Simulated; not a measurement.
Th4+, 86 electrons, occupied as [Xe] 4f14 5d9.5 6s2 6p6 5f0.5 (fractional occupations, a model configuration).

Calculated with a radial shooting solver on a logarithmic mesh with Libxc functionals: non-relativistic Kohn-Sham, PBE, spin-unpolarised, spherical densities, point nucleus; relativity is left out, which matters for an element this heavy.

Energy parts (hartree):
total: -24359.5582
kinetic: 24354.6121
electron-nucleus: -57667.2970
Hartree: 9371.5779
exchange-correlation: -418.4512

Orbitals (lengths in bohr, moments of r in powers of bohr; r(90%) holds 90 % of the orbital's charge):
orbital,occ.,eigenvalue (hartree),<r^2>,r(90%)
1s,2,-3527.922,0.0003772,0.0299
2s,2,-609.9611,0.005804,0.108
2p,6,-589.6717,0.004264,0.0957
3s,2,-153.4493,0.03511,0.256
3p,6,-143.5833,0.03207,0.248
3d,10,-125.1579,0.02432,0.223
4s,2,-39.16248,0.1594,0.536
4p,6,-34.65311,0.1604,0.542
4d,10,-26.26225,0.1605,0.552
4f,14,-14.68487,0.1547,0.563
5s,2,-9.56143,0.6850,1.10
5p,6,-7.84862,0.7515,1.16
5d,9.5,-4.87582,0.9514,1.33
6s,2,-2.50265,3.164,2.37
6p,6,-1.99431,3.831,2.63
5f,0.5,-1.59559,2.022,2.03
6d,0,-1.22468,6.196,3.38
7s,0,-0.97937,12.90,4.74
7p,0,-0.81930,15.91,5.27

The highest occupied level is 5f at -43.418 eV. Summed over all electrons, <r^2> = 50.84 bohr^2, which gives a Langevin (diamagnetic) susceptibility term of -40.3 x 10^-6 cm^3/mol.

Timing: the run behind this took 0.15 s on one thread (processor not recorded).
